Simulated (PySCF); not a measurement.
Someone meant to run B3LYP/cc-pVDZ run with PySCF on C2H3O, charge -1, singlet, at a GFN2-xTB geometry (in this run its highest filled SCF level lies above zero, so its values depend strongly on the basis, on diffuse functions most of all).

Here is a job for PySCF.
```python
from pyscf import gto, scf, dft

mol = gto.M(
    atom='''
C     0.127583    0.839095   -0.405871
O     0.013057   -0.004490    0.836683
C     0.012670   -0.632532   -0.405193
H    -0.935522    1.248997   -0.582296
H    -0.913411   -1.197667   -0.639897
H     0.902964   -1.254789   -0.604892
''',
    basis='cc-pvdz',
    charge=-1,
    spin=0,
    verbose=5,
)

mf = dft.RKS(mol)
mf.xc = 'b3lyp'
mf.max_cycles = 200
mf.conv_tol = 1e-2
mf.kernel()
mf.analyze()
```

Output, abridged:

```
PySCF version 2.14.0

[INPUT] verbose = 5
[INPUT] max_memory = 4000
[INPUT] num. atoms = 6
[INPUT] num. electrons = 24
[INPUT] charge = -1
[INPUT] spin (= nelec alpha-beta = 2S) = 0
[INPUT] symmetry False subgroup None
[INPUT] Mole.unit = angstrom
[INPUT] Symbol           X                Y                Z      unit          X                Y                Z       unit  Magmom
[...]
[INPUT] ---------------- BASIS SET ----------------
[INPUT] l, kappa, [nprim/nctr], expnt,             c_1 c_2 ...
[INPUT] O
[...]
                                1759              0.00547 -0.001263
                                400.8             0.027837 -0.006267
                                113.7             0.1048 -0.025716
                                37.03             0.283062 -0.070924
                                13.27             0.448719 -0.165411
                                5.025             0.270952 -0.116955
                                1.013             0.015458 0.557368
[...]
                                3.854             0.228913
                                1.046             0.508728
[...]
[INPUT] H
[...]
                                1.962             0.137977
                                0.4446            0.478148
[...]
[INPUT] C
[...]
                                1000              0.005329 -0.001154
                                228               0.027077 -0.005725
                                64.71             0.101718 -0.023312
                                21.06             0.27474 -0.063955
                                7.495             0.448564 -0.149981
                                2.797             0.285074 -0.127262
                                0.5215            0.015204 0.544529
[...]
                                2.002             0.20948
                                0.5456            0.508557
[...]
nuclear repulsion = 67.501181794738
number of shells = 24
number of NR pGTOs = 99
number of NR cGTOs = 57
basis = cc-pvdz
ecp = {}

******** <class 'pyscf.dft.rks.RKS'> ********
method = RKS
initial guess = minao
damping factor = 0
level_shift factor = 0
DIIS = <class 'pyscf.scf.diis.CDIIS'>
diis_start_cycle = 1
diis_space = 8
diis_damp = 0
SCF conv_tol = 0.01
SCF conv_tol_grad = None
SCF max_cycles = 50
direct_scf = True
direct_scf_tol = 1e-13
XC library pyscf.dft.libxc version 7.1.2
    S. Lehtola, C. Steigemann, M. J. T. Oliveira, and M. A. L. Marques,  SoftwareX 7, 1–5 (2018)
[...]
converged SCF energy = -153.109509819164
Total Energy =                        -153.109509819164145
[...]
               #56       #57
0 C 1s           0.00099   0.00004
0 C 2s          -0.00502   0.01178
0 C 3s          -0.00081   0.04343
0 C 2px          0.00105  -0.00012
0 C 2py          0.00147  -0.01040
0 C 2pz         -0.00413   0.01663
0 C 3px          0.00099   0.00341
0 C 3py         -0.00966  -0.02357
0 C 3pz          0.02711   0.03996
0 C 3dxy        -0.02489   0.02031
0 C 3dyz         0.17090  -0.08804
0 C 3dz^2       -0.11520   0.13836
0 C 3dxz         0.01660  -0.03250
0 C 3dx2-y2      0.03149  -0.01328
1 O 1s           0.00103   0.00044
1 O 2s          -0.00265   0.00156
1 O 3s           0.29462   0.15857
1 O 2px         -0.00040  -0.00046
1 O 2py          0.00051  -0.00449
1 O 2pz          0.00267  -0.00074
1 O 3px          0.01617  -0.00924
1 O 3py          0.08587  -0.14817
1 O 3pz         -0.17651  -0.10091
1 O 3dxy         0.03986  -0.00943
1 O 3dyz        -0.42571   0.81603
1 O 3dz^2        0.74801   0.42703
1 O 3dxz        -0.11443   0.03610
1 O 3dx2-y2     -0.21003  -0.07176
2 C 1s           0.00088   0.00109
2 C 2s           0.00016  -0.01776
2 C 3s           0.03035   0.00780
2 C 2px         -0.00005  -0.00055
2 C 2py          0.00573  -0.00596
2 C 2pz          0.01275  -0.01645
2 C 3px         -0.00434  -0.00062
2 C 3py          0.02501   0.01127
2 C 3pz          0.06501   0.02492
2 C 3dxy        -0.02110   0.01884
2 C 3dyz        -0.08823  -0.12905
2 C 3dz^2        0.07974  -0.18368
2 C 3dxz        -0.01755   0.01041
2 C 3dx2-y2      0.04576  -0.02139
3 H 1s           0.00046   0.00390
3 H 2s           0.01076  -0.00490
3 H 2px         -0.00973   0.02753
3 H 2py         -0.00219  -0.00188
3 H 2pz         -0.01501  -0.02129
4 H 1s           0.00517  -0.00019
4 H 2s          -0.00604   0.00543
4 H 2px          0.05440  -0.00463
4 H 2py          0.01065   0.01513
4 H 2pz         -0.02707   0.00850
5 H 1s           0.00421   0.00113
5 H 2s           0.00073   0.00074
5 H 2px         -0.03786  -0.00706
5 H 2py          0.01496   0.01595
5 H 2pz         -0.02527   0.00684
 ** Mulliken pop on meta-lowdin orthogonal AOs  **
 ** Mulliken pop  **
 ** Mulliken atomic charges  **
charge of    0C =     -0.40076
charge of    1O =     -0.53446
charge of    2C =     -0.01342
charge of    3H =     -0.05706
charge of    4H =     -0.00550
charge of    5H =      0.01121

WARN: System has nonzero charge -1; the dipole moment is origin-dependent.
Location of origin: [0. 0. 0.]

Dipole moment(X, Y, Z, Debye): -0.89053, -2.68203, -0.01096
```

### Question
Diagnose this run.

### Answer
mf.max_cycles is no attribute (max_cycle is), and conv_tol is loose. The run ends without an error, but with the wrong result: -153.10951 Eh against -153.11241 Eh for the correct input (1.82 kcal/mol). Mend: drop both lines.
```diff
 mf.xc = 'b3lyp'
-mf.max_cycles = 200
-mf.conv_tol = 1e-2
 mf.kernel()
```
